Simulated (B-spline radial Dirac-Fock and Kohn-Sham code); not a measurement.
# Ionisation of each subshell: U¹⁰⁺

System: uranium as U¹⁰⁺, [Xe] 4f14 5d10 6s2 6p2; nuclear rms radius 5.8571 fm (A = 238).

The computed values come from a radial finite-basis atomic code: Dirac-Fock (average of configuration) total-energy differences with a finite nucleus, the Breit interaction including its frequency dependence, and self-energy and vacuum-polarisation corrections. Electron correlation is not included. Energies are counted from the vacuum level.

All terms are in eV, carry their sign (relaxation lowers the binding energy) and add up to the binding energy; ⟨r⟩ is the mean radius of the orbital in the initial state.

| subshell | −ε (Koopmans) | relaxation | Gaunt | retardation | self-energy | vacuum polarisation | binding energy | ⟨r⟩ (bohr) |
| --- | --- | --- | --- | --- | --- | --- | --- | --- |
| K | 116586.7 | -99.51 | -531.08 | 51.30 | -341.23 | 85.14 | 115751.3 | 0.014 |
| L1 | 22082.8 | -57.56 | -64.46 | 5.00 | -55.72 | 13.39 | 21923.4 | 0.057 |
| L2 | 21272.8 | -63.40 | -108.87 | 10.43 | -4.83 | 1.55 | 21107.7 | 0.046 |
| L3 | 17441.4 | -57.32 | -69.04 | 16.43 | -5.08 | -0.41 | 17326.0 | 0.056 |
| M1 | 5769.0 | -30.42 | -12.69 | 0.97 | -13.07 | 3.13 | 5716.9 | 0.147 |
| M2 | 5401.4 | -32.02 | -21.51 | 1.69 | -1.45 | 0.40 | 5348.5 | 0.138 |
| M3 | 4509.5 | -28.70 | -13.16 | 3.31 | -1.33 | -0.13 | 4469.5 | 0.157 |
| M4 | 3929.8 | -32.39 | -9.57 | 0.93 | 0.86 | -0.14 | 3889.4 | 0.135 |
| M5 | 3750.2 | -31.29 | -6.69 | 1.02 | 0.40 | -0.13 | 3713.5 | 0.141 |
| N1 | 1624.1 | -11.75 | -2.88 | 0.22 | -3.46 | 0.83 | 1607.0 | 0.320 |
| N2 | 1457.2 | -11.92 | -4.99 | 0.37 | -0.30 | 0.10 | 1440.4 | 0.318 |
| N3 | 1221.5 | -10.24 | -2.74 | 0.79 | -0.27 | -0.05 | 1209.0 | 0.353 |
| N4 | 954.7 | -10.50 | -1.53 | 0.12 | 0.27 | -0.05 | 943.0 | 0.350 |
| N5 | 911.0 | -10.00 | -0.85 | 0.15 | 0.16 | -0.05 | 900.5 | 0.361 |
| N6 | 559.2 | -10.79 | 0.12 | -0.10 | 0.24 | -0.04 | 548.7 | 0.351 |
| N7 | 548.0 | -10.53 | 0.43 | -0.09 | 0.20 | -0.04 | 538.0 | 0.356 |
| O1 | 485.5 | -2.90 | -0.62 | 0.04 | -0.84 | 0.20 | 481.4 | 0.668 |
| O2 | 417.6 | -2.78 | -1.06 | 0.07 | -0.04 | 0.02 | 413.9 | 0.695 |
| O3 | 361.2 | -2.21 | -0.53 | 0.17 | -0.03 | -0.02 | 358.6 | 0.767 |
| O4 | 257.2 | -1.87 | -0.18 | 0.01 | 0.08 | -0.02 | 255.3 | 0.845 |
| O5 | 248.5 | -1.73 | -0.05 | 0.02 | 0.06 | -0.01 | 246.8 | 0.869 |
| P1 | 180.5 | -0.39 | -0.16 | 0.01 | -0.22 | 0.05 | 179.8 | 1.347 |
| P2,3 | 149.5 | -0.26 | -0.18 | 0.04 | 0.00 | 0.00 | 149.1 | 1.564 |

For the deepest level, K (1s), the Breit terms make up -0.414 % of the binding energy, QED -0.221 % and orbital relaxation -0.086 %.

Spin-orbit splittings: 2p 3781.7 eV, 3p 879.0 eV, 3d 175.9 eV, 4p 231.4 eV, 4d 42.57 eV, 4f 10.69 eV, 5p 55.23 eV, 5d 8.49 eV.

Going to the tabulated ground configuration of the next ion removes an electron from P2,3 (6p), computed at 149.1 eV. NIST lists 158 ± 2.4 eV as the ionisation energy of this species (theoretical), +8.92 eV from the computed value. Where a p, d or f shell is open in either ion the computed value averages over both j values and all terms, while the table refers to the lowest levels; that difference holds spin-orbit splitting (largest in heavy or highly charged ions), term energies where several electrons share open shells, and correlation, and it can reach 10 % or more.
